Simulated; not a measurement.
`CC#C[O][GeH3]` + `CC(=N)F` → `N=[C](F)[GeH3]` + `CC#COC`  (formal exchange of groups at a Ge–O bond)

Computed with an electronic-structure code on PBE0-D4/def2-TZVP structures; ΔE is electronic, products minus reactants. CCSD(T)/CBS adds triple-zeta CCSD(T) − MP2 to the extrapolated MP2 energy (def2 sets, frozen cores). DFT in def2-TZVPP. B3LYP here is the variant with VWN-RPA as its local correlation; programs differ in this. For Ge outer-core shells are correlated without core-valence functions, which leaves a few kJ/mol of doubt a bond. Scalar relativity is left out up to krypton. One conformer a species, not always the lowest.

`CC#C[O][GeH3]`:

Cartesian coordinates in Å:
```
C 1.294 0.528 -2.100
C 0.347 0.013 -1.125
C -0.447 -0.423 -0.334
O -1.311 -0.903 0.503
Ge -1.154 -0.388 2.239
H 0.780 0.956 -2.964
H 1.919 1.313 -1.666
H 1.959 -0.260 -2.465
H -1.304 1.137 2.272
H -2.309 -1.126 2.918
H 0.227 -0.845 2.722
```

`CC(=N)F`:

```xyz
8

C     0.502    0.245   -0.616
C    -0.411   -0.471    0.316
N    -0.944   -0.126    1.389
F    -0.670   -1.706   -0.135
H     0.719    1.250   -0.261
H     1.436   -0.314   -0.718
H     0.047    0.300   -1.608
H    -0.679    0.823    1.632
```

`N=[C](F)[GeH3]`:

```xyz
8

N    -1.422    1.243    0.392
C    -0.256    0.813    0.483
F     0.600    1.506    1.255
Ge    0.615   -0.766   -0.330
H    -1.986    0.652   -0.212
H     1.102   -1.693    0.789
H    -0.449   -1.459   -1.191
H     1.794   -0.296   -1.186
```

`CC#COC`:

Cartesian coordinates in Å:
```
C 0.493 1.106 -2.070
C 0.472 0.548 -0.729
C 0.470 0.095 0.383
O 0.500 -0.379 1.592
C -0.650 -1.146 1.955
H 0.761 0.353 -2.816
H 1.223 1.917 -2.139
H -0.482 1.517 -2.344
H -1.549 -0.528 1.896
H -0.486 -1.473 2.979
H -0.752 -2.010 1.294
```

```csv
level,ΔE (kJ/mol),difference from CCSD(T)/CBS
B3LYP-D4,120.4,-2.6
ωB97X-V,122.7,-0.3
PBE,113.9,-9.1
MP2/def2-TZVPP,130.2,7.2
SCS-MP2/def2-TZVPP,128.1,5.1
CCSD(T)/def2-TZVPP,123.2,0.2
MP2/def2-QZVPP,130.3,7.3
HF/CBS(def2),135.9,12.9
MP2/CBS(def2),130.0,7.0
CCSD/CBS(def2),125.0,2.0
CCSD(T)/CBS,123.0,0
```

Largest T1 diagnostic among the species: 0.013.

In def2-TZVPP, CCSD(T) changes the Hartree–Fock value by −11.8 kJ/mol (the triples alone add −2.0 kJ/mol) and MP2 changes it by −4.8 kJ/mol. From PBE to PBE0 (25 % exact exchange), in def2-TZVPP and without D4, ΔE moves by +7.4 kJ/mol.

CCSD(T)/CBS has its own doubt, a few kJ/mol and more with outer-core shells, so smaller differences from it don't rank the levels.

Wall-clock times of runs on species here (8 to 11 atoms): PBE0-D4/def2-TZVPP single point (4 runs), 1.7 to 3.3 s each; B3LYP-D4/def2-TZVPP single point (4 runs), 1.7 to 5.5 s each; wB97X-V/def2-TZVPP single point (4 runs), 2.6 to 8.5 s each; PBE0-D4/def2-TZVP relaxation (4 runs), 12 to 26 s each; PBE0-D4/def2-TZVP vibrational analysis (2 runs), 57 to 87 s each; CCSD(T)/def2-TZVPP single point (4 runs), 25 s to 4.4 min each. They ran on 2 to 4 threads of Arm Neoverse V1 or Arm Neoverse V2 (where recorded). Some hosts were shared, so the times are rough. The program was a development build.
